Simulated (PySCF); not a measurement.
A series of substituents X on one scaffold: SiH2Cl-X. All species are isolated molecules in the gas phase. One relaxed conformer stands for each flexible species; it need not be the lowest. Strings in code marks are SMILES.

The T1 excitation (TDA) from two functionals at the same geometries (PBE0-D4/def2-TZVP), both in PySCF: PBE-D3(BJ)/def2-TZVP and B3LYP-D3(BJ)/def2-TZVP. B3LYP has the VWN-RPA correlation part, as in Gaussian. Excitations are Tamm–Dancoff values on a coarser integration grid. The basis has no diffuse functions, so Rydberg states are missing or too high.

```json
[
 {"species": "X = methyl (`C[SiH2]Cl`)", "PBE-D3(BJ)/def2-TZVP (eV)": "6.72", "B3LYP-D3(BJ)/def2-TZVP (eV)": "7.17"},
 {"species": "X = chloro (`Cl[SiH2]Cl`)", "PBE-D3(BJ)/def2-TZVP (eV)": "6.63", "B3LYP-D3(BJ)/def2-TZVP (eV)": "7.11"},
 {"species": "X = cyano (`Cl[SiH2]C#N`)", "PBE-D3(BJ)/def2-TZVP (eV)": "5.69", "B3LYP-D3(BJ)/def2-TZVP (eV)": "5.72"},
 {"species": "X = siloxy", "PBE-D3(BJ)/def2-TZVP (eV)": "6.27", "B3LYP-D3(BJ)/def2-TZVP (eV)": "6.94"}
]
```

Over these rows, drawn at random from the members with no instability flagged (it was tested for open shells, ions and some series alone), PBE minus B3LYP-D3(BJ): mean -0.41 eV, from -0.67 eV to -0.03 eV.
